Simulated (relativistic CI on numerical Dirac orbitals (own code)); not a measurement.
Calculated at this level of theory: Dirac-Coulomb-Breit CI, separate exchange-only KLI orbitals for each configuration, QED by a radiative potential, unscaled Slater integrals (own radial code, finite nucleus).

The strongest absorption lines from the ground level of an ion, among the configurations computed and to levels below about 41300 eV (vacuum wavelength in nm, gf): 0.03020 (0.024), 0.03061 (0.024), 0.03302 (0.053), 0.03399 (0.061), 0.04135 (0.15), 0.04525 (0.27), 0.13837 (0.54), 3.7266 (0.007).

(1) Which ion is it?
A. Sg103+
B. Fl111+
C. Sg101+
D. Cf95+

## Answers

(1) A. Sg103+ has 3 electrons and the ground level 2s ²S1/2; the strongest line goes to 2p ²P°3/2. The pattern of lines fixes the number of electrons, and along that sequence the line energies rise steadily with the charge (about as its square where n changes within one kind of shell, about linearly where n is kept but much faster in heavy ions where fine structure, which grows about as Z⁴, sets the gap, and irregularly where shells cross), which fixes Z. Configurations outside the model, such as inner-shell arrays, can give stronger lines. At this charge energies of transitions that change n are usually good to better than 1 %, and those within a shell (Δn = 0) to a few per cent.

The calculation behind this took 0.69 s of wall time on one thread (processor not recorded).
